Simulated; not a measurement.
A barrier at the coupled-cluster level

Start structure (Si4H11F3, singlet), relaxed at PBE0-D4/def2-TZVP:

Si1  (-0.216, -0.588, 0.119)
Si2  (1.891, -0.210, -0.850)
Si3  (-1.624, 1.191, -0.479)
Si4  (-1.076, -2.613, -0.692)
F5  (0.037, -0.707, 1.712)
H6  (0.155, 2.061, 2.353)
F7  (-0.772, 2.139, 2.278)
H8  (2.129, 1.525, 1.310)
F9  (1.871, 1.948, 2.103)
H10  (2.570, 0.943, -0.161)
H11  (2.823, -1.361, -0.738)
H12  (1.753, 0.194, -2.274)
H13  (-2.028, 0.854, -1.876)
H14  (-0.911, 2.491, -0.511)
H15  (-2.836, 1.250, 0.372)
H16  (-0.217, -3.754, -0.279)
H17  (-1.085, -2.524, -2.178)
H18  (-2.463, -2.839, -0.208)
(Å)

The step: Si₄H₉F ([F][Si]([SiH3])([SiH3])[SiH3]) + HF + HF → Si₃H₆F₂ ([F][Si]([F])([SiH3])[SiH3]) + SiH₄ + HF; bonds formed: Si1–F9, Si2–H8; bonds broken: Si1–Si2, H8–F9. Computed with an electronic-structure code (basis: def2-TZVPP and def2-QZVPP); correlated methods freeze the cores. Extrapolation: Hartree–Fock as exp(−7.88 √X), correlation as X^−2.97. Energies below are by CCSD(T) at an estimated basis limit (MP2 extrapolated from triple and quadruple zeta, plus CCSD(T) − MP2 in triple zeta).

**Question.** What are the electronic barrier and the energy of the step, from the start structure to the end structure? (An estimate is asked for; the value comes from the calculation.)

**Answer.** Computed: Barrier 1.720 eV; step energy -1.365 eV (downhill); reverse barrier, their difference, 3.084 eV. Barrier and step energy count from the start structure, the reverse barrier from the end structure.

The saddle point: One imaginary mode of 985i cm⁻¹.
```
   pair  start (Å)  saddle (Å)  end (Å)
 Si1–F9       3.84        2.15     1.62
 Si2–H8       2.78        1.76     1.49
Si1–Si2       2.35        2.60     4.48
  H8–F9       0.93        1.24     2.97
```

Zero-point energy (harmonic, PBE0-D4): ZPE is 2.774 eV at the start and 2.668 eV at the saddle, so the barrier goes from 1.720 to 1.615 eV.

T1 diagnostic: at most 0.015.

Labels in which every atom is bracketed show which atoms are joined, not bond orders.

For scale, one of the runs: CCSD(T)/def2-TZVPP, 415 basis functions, launched by `dft run in.yaml --threads 4 --pin off --events-out ev --progress --plain --max-ram 66560MiB --backend cuda --devices 0, --max-vram 37GiB`. Hardware: 4 CPU threads of an AMD EPYC 7R13 and a share of one NVIDIA H100, shared host. Wall time 32 s; peak host memory 0.93 GiB.
